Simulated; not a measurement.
Coupled-cluster diagnostics for Na₂Cl₃.

Geometry of the doublet (PBE-D4/def2-SVP):

```xyz
5

Na   -0.609   -2.061   -1.680
Na    0.237    0.775    0.621
Cl    0.629    2.682    2.284
Cl   -0.753    0.452   -1.801
Cl    0.496   -1.848    0.575
```

Correlated methods freeze 17 core orbitals; core or outer-core shells of Na are correlated, in sets that lack core-valence functions. Another isomer (doublet) lies 0.88 eV lower at PBE0-D4/def2-TZVP; other spin states weren't run for this one.

Problem. Estimate the CCSD(T) correlation energy, the shares of MP2 and (T), T1 and the reference's ⟨S²⟩ for: charge 0, doublet, own geometry in def2-SVP; and the rough time on 4 threads of Arm Neoverse V1 on a shared host.

Solution. 
```
                          state     basis  correlation (eV)  MP2 share (%)  (T) share (%)     T1  ⟨S²⟩ (pure)  wall time
charge 0, doublet, own geometry  def2-SVP           -11.984           89.4            1.3  0.006  0.76 (0.75)      9.5 s
```
Customary marks for T1 are 0.02 (closed shells), 0.045 (open shells) and about 0.05 (3d metals). T1 stays under 0.02 throughout.
